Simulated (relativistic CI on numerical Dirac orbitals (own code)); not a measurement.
Radial Dirac CI calculation of Ds IV.

Command:

```sh
python run_levels.py task.json out
```

Input:

```
atom Ds  Z=110  charge=3  electrons=107
nucleus A=282  rms_radius_fm=6.0522
hamiltonian dirac-coulomb  breit=on  qed=on  c_scale=2
orbitals kli  potential=per-configuration
slater_scale 1
correlation none
mixing on
grid step=0.04 r_max=80.9
scf mixing=0.4 start=green max_iterations=150 tolerance=2e-08 node_fill=0.05
configurations
  [Rn] 5f14 6d5 7s2
end
```

Output:

```
SCF 1: [Rn] 5f14 6d5 7s2
 iter      energy (Ha)   residual   last orbital (Ha)
    1    -40246.494161   2.41e+00     -1.89365
    2    -40277.409780   7.28e-01     -1.38370
    3    -40279.878893   2.32e-01     -1.22021
    4    -40280.077333   8.27e-02     -1.21451
    5    -40280.081413   8.23e-03     -1.19838
    6    -40280.081600   2.81e-03     -1.19850
    7    -40280.082094   5.76e-04     -1.19866
    8    -40280.082300   2.64e-04     -1.19857
    9    -40280.082259   1.56e-05     -1.19852
   10    -40280.082256   2.47e-06     -1.19852
   11    -40280.082256   1.14e-07     -1.19852
   12    -40280.082256   1.77e-09     -1.19852
orbital energies (Ha): 5f5/2 -4.1153  5f7/2 -4.0617  6s -4.2653  6p1/2 -3.2856  6p3/2 -3.0777  7s -1.1985  6d3/2 -1.6319  6d5/2 -1.6020
configuration averages (Ha): Dirac-Coulomb, Breit, QED
  6d5                         -40280.082256   15.392055   23.843951
levels: no., configuration, term, J, E (cm-1), weight
   1 6d5                    6S   5/2              0.0  0.97
   2 6d5                    4G   5/2          24449.6  0.72
   3 6d5                    4G   7/2          25730.1  0.91
   4 6d5                    4G   11/2         26106.5  0.95
   5 6d5                    4G   9/2          26367.4  0.96
   6 6d5                    4P   5/2          27226.9  0.42
   7 6d5                    4P   3/2          28126.8  0.54
   8 6d5                    4P   1/2          29734.3  0.69
   9 6d5                    4D   7/2          31781.5  0.89
  10 6d5                    4D   1/2          33949.2  0.71
  11 6d5                    4D   5/2          34257.6  0.54
  12 6d5                    4D   3/2          34938.8  0.54
  13 6d5                    2I   11/2         36764.0  0.86
  14 6d5                    2I   13/2         38453.5  1.00
lowest total energy -40241.049992 Ha
end: converged
```

Against the reference input this run has: speed of light × 2, grid step 0.04. The reference run ends at -44906.935134 Ha with Breit and QED terms. With a changed speed of light or nuclear radius the levels are not those of the real ion, and the QED model is not rescaled.

With so few configurations and no correlation, terms lie too far apart (by 10 to 50 % or more near neutrality), their order can be wrong, and levels of other configurations are missing.
